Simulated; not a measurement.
`C[Se]B(F)F` + `[SiH3][SeH]` → `C[Se][Se][SiH3]` + `FBF` at 500 K and 1 bar (ligand exchange at the Se–B bond).

Gas-phase electronic energies from the program, PBE0-D4/def2-TZVP geometries. CBS: MP2 limit from def2 TZ/QZ plus the TZ coupled-cluster correction, frozen cores. This one scheme is used for every species. For Se outer-core shells are correlated without core-valence functions, which leaves a few kJ/mol of doubt a bond. Scalar relativity is left out up to krypton. Each species was taken in one conformer, which may not be the lowest.

```tsv
species	CCSD(T)/CBS energy (Eh)	H − E (kJ/mol)	S (J/(mol·K))
`C[Se]B(F)F`	-2665.08866	165.8	399.1
`[SiH3][SeH]`	-2692.20088	115.2	325.5
`C[Se][Se][SiH3]`	-5132.18229	216.4	444.8
`FBF`	-225.09427	67.7	269.5
```

H − E and S are ideal-gas, rigid-rotor, harmonic terms from PBE0-D4/def2-TZVP, for one conformer and one mirror image of each species. 1 Eh = 2625.50 kJ/mol, R = 8.31446 J/(mol·K).

Question: By hand: ΔE, ΔH, ΔS and ΔG.

Answer: ΔE = (-5132.18229) + (-225.09427) − (-2665.08866) − (-2692.20088) = 0.01298 Eh = 34.1 kJ/mol. Δ(H − E) = 216.4 + 67.7 − 165.8 − 115.2 = 3.1, so ΔH = 37.2 kJ/mol. ΔS = 444.8 + 269.5 − 399.1 − 325.5 = -10.3 J/(mol·K). ΔG = 37.2 − 500 × (-10.3)/1000 = 42.4 kJ/mol.

Question: By hand: the equilibrium constant, and the temperature at which ΔG would vanish if ΔH and ΔS stayed fixed.

Answer: log₁₀ K = −ΔG/(RT ln 10) = -4.4. ΔH and −TΔS have one sign here, so there is no such temperature.

The number of gas molecules stays the same, so ΔS is small and ΔH decides. A doubt of 5 kJ/mol in ΔE shifts log₁₀ K by 0.5 here. Other conformers and mirror images would add mixing entropy, several J/(mol·K) or more a flexible species. These are equilibria of isolated gas molecules and say nothing of rates. Largest T1 diagnostic: 0.013 (customary marks: 0.02 for closed shells, 0.045 for open ones).

ΔS is within the doubt of such terms, so its sign, and with it that verdict, could turn.

Wall times of runs on species here (4 to 10 atoms): PBE0-D4/def2-TZVP relaxation (4 runs), 5.5 to 38 s each; PBE0-D4/def2-TZVP vibrational analysis (4 runs), 14 s to 3 min each. They ran on 2 to 4 threads of Arm Neoverse V1 (where recorded). Some hosts were shared with other jobs. The program was a development build.
